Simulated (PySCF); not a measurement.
Identify the unknown among the candidates.

All candidates are C7H4FN.

| technique | computed result |
| --- | --- |
| Polarisability | 83.6 au [PBE0/def2-SVPD] |
| Rotational structure | rotational constants A, B, C: 3.421, 1.200, 0.888 GHz [GFN2-xTB] |
| Dipole | 3.99 D [PBE0/def2-SVPD] |
| Triplet | lowest triplet excitation (Tamm–Dancoff): 3.75 eV [TDA PBE0/def2-SVPD] |
| UV, strongest line | among the 8 lowest singlet transitions: S5 at 6.85 eV (181 nm, f = 0.491) [TDDFT PBE0/def2-SVPD] |
| UV, first state | lowest singlet excitation: 5.11 eV (243 nm, f = 0.037) [TDDFT PBE0/def2-SVPD] |

Gas-phase values; electronic properties from PySCF, density fitting. Levels stand in brackets. Geometry: GFN2-xTB; no solvent, vibrations or thermal averaging.

**Question.** Which candidate is it?
A. `N#C/C=C1/C=CC=C1F`
B. `N#Cc1cccc(F)c1`
C. `N#CC1=C[C@H]2[C@@H]3[C@H]2[C@]13F`

**Answer.** B. It is `N#Cc1cccc(F)c1`. Numbering: `[N:1]#[C:2][c:3]1[cH:4][cH:5][cH:6][c:7]([F:8])[cH:9]1`. Its formula, C7H4FN, gives 6 degrees of unsaturation: 1 ring and 5 π bonds in the structure found (Kekulé form). The optimised geometry has point group Cs and is an asymmetric top.

The others, at the same levels:
- `N#CC1=C[C@H]2[C@@H]3[C@H]2[C@]13F` fails: its computed lowest triplet excitation (Tamm–Dancoff) is 2.96 eV (against 3.75 eV), static isotropic polarisability is 76.5 au (against 83.6 au) and rotational constant A is 3.267 GHz (against 3.421 GHz).
- `N#C/C=C1/C=CC=C1F` fails: its computed lowest singlet excitation is 2.47 eV (503 nm, f = 0.002) (against 5.11 eV), lowest triplet excitation (Tamm–Dancoff) is 1.62 eV (against 3.75 eV) and static isotropic polarisability is 89.8 au (against 83.6 au).

Cost: 3 timed runs behind this (TDDFT PBE0/def2-SVPD; inputs of 13 atoms) took 28 to 60 s of wall time each, on one thread of AMD EPYC 7R43 or Arm Neoverse V2 (where recorded). Some hosts were shared with other jobs.
